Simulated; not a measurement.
Born–Oppenheimer molecular dynamics of CH$_{2}$BF$_{2}$N (7 atoms, charge 0, multiplicity 1). It starts from a relaxed structure.

All numbers below come from an electronic-structure code, RKS PBE0-D4/6-31G.

```yaml
ensemble: NVT, Langevin thermostat
time_step: 0.5 fs
steps_asked: 300
set_temperature: 500 K
friction: 0.02 /fs
masses: H 10 u
seed: 837376
```

First frame:

```xyz
7
Properties=species:S:1:pos:R:3
F -2.249 0.252 0.391
B -0.926 0.153 0.170
N 0.309 0.428 0.685
C 0.337 -0.267 -0.611
F 0.781 -1.615 -0.571
H 0.994 0.757 1.342
H 0.815 0.224 -1.453
```

(1) How far do the bonds stretch over the last three quarters of this one trajectory? (Pairs bonded in most of those frames.)

## Answers

(1) 
| bond | mean (Å) | spread (Å) | shortest | longest |
| --- | --- | --- | --- | --- |
| F1–B2 | 1.350 | 0.034 | 1.28 | 1.42 |
| B2–N3 | 1.370 | 0.028 | 1.32 | 1.44 |
| B2–C4 | 1.549 | 0.041 | 1.45 | 1.62 |
| N3–C4 | 1.486 | 0.034 | 1.44 | 1.56 |
| N3–H6 | 1.017 | 0.033 | 0.95 | 1.10 |
| C4–F5 | 1.434 | 0.050 | 1.36 | 1.56 |
| C4–H7 | 1.091 | 0.042 | 1.01 | 1.16 |

Mean temperature of the second half: 439 K. The mean temperature of the second half is 12 % below the set value. A run of 0.15 ps of so small a system gives no equilibrium averages. Limits of this set-up: no polarisation functions.

Run time: 6.5 min on 1 thread of Arm Neoverse V1, on a shared host, peak memory 0.09 GiB.
